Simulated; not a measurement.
Reaction (substitution at a C–S bond): `CC#CS[SiH3]` + `[OH][GeH3]` → `CC#C[O][GeH3]` + `[SiH3]S`

Program: an electronic-structure code. Geometries: PBE0-D4/def2-TZVP. ΔE: electronic, gas phase. CCSD(T)/CBS is the MP2 limit (def2-TZVPP, def2-QZVPP) plus CCSD(T) − MP2 in def2-TZVPP, frozen cores. Functionals use def2-TZVPP. B3LYP here is the variant with VWN-RPA as its local correlation; programs differ in this. For Ge outer-core shells are correlated without core-valence functions, which leaves a few kJ/mol of doubt a bond. Scalar relativity is left out up to krypton.

```tsv
level	ΔE (kcal/mol)	difference from CCSD(T)/CBS
PBE-D4	11.2	-1.3
r2SCAN-D4	11.4	-1.1
PBE0-D4	10.9	-1.6
B3LYP-D4	10.6	-1.9
ωB97X-V	9.9	-2.6
ωB97M-V	10.6	-1.9
B2PLYP	11.3	-1.2
PBE	10.7	-1.8
PBE0	10.5	-2.0
B3LYP	9.9	-2.6
HF/def2-TZVPP	7.9	-4.6
HF/def2-QZVPP	7.9	-4.6
MP2/def2-QZVPP	14.4	1.9
SCS-MP2/def2-QZVPP	13.3	0.8
MP2/CBS(def2)	14.8	2.3
CCSD/CBS(def2)	11.8	-0.7
CCSD(T)/CBS	12.5	0
```

Largest T1 diagnostic among the species: 0.012.

The D4 term adds +0.7 kcal/mol with B3LYP and +0.4 kcal/mol with PBE0; it sums over pairs of atoms, weighted by their polarisabilities, and B3LYP, whose exchange is more repulsive, gets the larger term. In def2-TZVPP, CCSD(T) changes the Hartree–Fock value by +3.6 kcal/mol (the triples alone add +0.7 kcal/mol) and MP2 changes it by +5.9 kcal/mol.

CCSD(T)/CBS has its own doubt, a few kJ/mol and more with outer-core shells, so smaller differences from it don't rank the levels.

Wall-clock times of runs on species here (6 to 11 atoms): PBE-D4/def2-TZVPP single point (4 runs), 0.4 to 2.7 s each; r2SCAN-D4/def2-TZVPP single point (4 runs), 0.75 to 5.5 s each; PBE0-D4/def2-TZVP relaxation (4 runs), 2.2 to 40 s each; CCSD(T)/def2-TZVPP single point (4 runs), 2.5 s to 4.4 min each. They ran on 2 to 4 threads of Arm Neoverse V1 or Intel Xeon 6975P-C (where recorded). Some hosts were shared, and the program was a development build.
